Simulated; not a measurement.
Dispersion coefficients C6 (hartree bohr^6) between ground-configuration atoms and ions, from the Casimir-Polder integral (3/pi) of alpha_A(iw) alpha_B(iw). All-electron calculation, scalar-relativistic Kohn-Sham, PBE, spin-unpolarised, spherical densities, finite nucleus; Fermi nuclear charge, rms radius of each element as measured or else 0.836 A^(1/3) + 0.57 fm. Program: a radial shooting solver on a logarithmic mesh with Libxc functionals. Response by self-consistent Sternheimer equations with the Hartree and adiabatic LDA kernel, the relativistic mass of each level held fixed and spin-orbit coupling left out.

C6,Mg,Al+,Si2+,P3+,S4+,Cl5+,Ar6+,K7+,Ca8+
Mg,635.3,,,,,,,,
Al+,264.1,118.1,,,,,,,
Si2+,141.8,66.21,38.19,,,,,,
P3+,86.71,41.66,24.52,15.98,,,,,
S4+,57.44,28.19,16.84,11.10,7.781,,,,
Cl5+,40.23,20.06,12.13,8.067,5.698,4.198,,,
Ar6+,29.36,14.83,9.050,6.066,4.312,3.193,2.440,,
K7+,22.12,11.29,6.945,4.685,3.348,2.491,1.910,1.500,
Ca8+,17.09,8.798,5.451,3.698,2.654,1.982,1.526,1.202,0.9653

Static polarisabilities (bohr^3): Mg ([Ne] 3s2) 72.31, Al+ ([Ne] 3s2) 23.57, Si2+ ([Ne] 3s2) 11.28, P3+ ([Ne] 3s2) 6.432, S4+ ([Ne] 3s2) 4.064, Cl5+ ([Ne] 3s2) 2.748, Ar6+ ([Ne] 3s2) 1.952, K7+ ([Ne] 3s2) 1.439, Ca8+ ([Ne] 3s2) 1.093. The combination rule 2 Ca Cb / ((alpha_b/alpha_a) Ca + (alpha_a/alpha_b) Cb) gives 21.66 for Mg-K7+, against 22.12 from the integral.

Cost: 9 timed runs behind this took 0.34 to 0.39 s of wall time each (median 0.35 s), on one thread (processor not recorded).
